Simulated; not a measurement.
All-electron atom: the neptunium ion Np83+ in [Ne] (the NIST ground configuration).

Calculated with a radial shooting solver on a logarithmic mesh with Libxc functionals: Dirac Kohn-Sham, PW91, spin-unpolarised, spherical densities, point nucleus.

Energy parts (eV):
total: -507742.13
kinetic: 666646.95
electron-nucleus: -1199227.11
Hartree: 30035.43
exchange-correlation: -5197.40

Orbitals (lengths in bohr, moments of r in powers of bohr; <r^-3> diverges for s and p1/2; r(90%) holds 90 % of the orbital's charge):
[
 {"orbital": "1s1/2", "occ.": "2", "eigenvalue (eV)": "-127733.9", "<r^-3>": "-", "r(90%)": "0.0249", "small-component weight": "1.31e-01"},
 {"orbital": "2s1/2", "occ.": "2", "eigenvalue (eV)": "-30550.08", "<r^-3>": "-", "r(90%)": "0.0866", "small-component weight": "3.17e-02"},
 {"orbital": "2p1/2", "occ.": "2", "eigenvalue (eV)": "-29894.36", "<r^-3>": "-", "r(90%)": "0.0748", "small-component weight": "3.17e-02"},
 {"orbital": "2p3/2", "occ.": "4", "eigenvalue (eV)": "-25714.24", "<r^-3>": "38190", "r(90%)": "0.0878", "small-component weight": "2.69e-02"}
]

The highest occupied level is 2p3/2 at -25714 eV. For comparison, the ionisation energy in NIST's Atomic Spectra Database is 25870 eV (theoretical). In exact Kohn-Sham theory the highest level is minus the ionisation energy; the functional's error, spin-orbit coupling or QED terms that a run lacks, the filling of open shells and the uncertainty of a tabulated value can all part the two. Summed over all electrons, <r^2> = 0.02696 bohr^2, which gives a Langevin (diamagnetic) susceptibility term of -0.0214 x 10^-6 cm^3/mol.

Timing: the run behind this needed 0.06 s of wall time on one thread (processor not recorded).
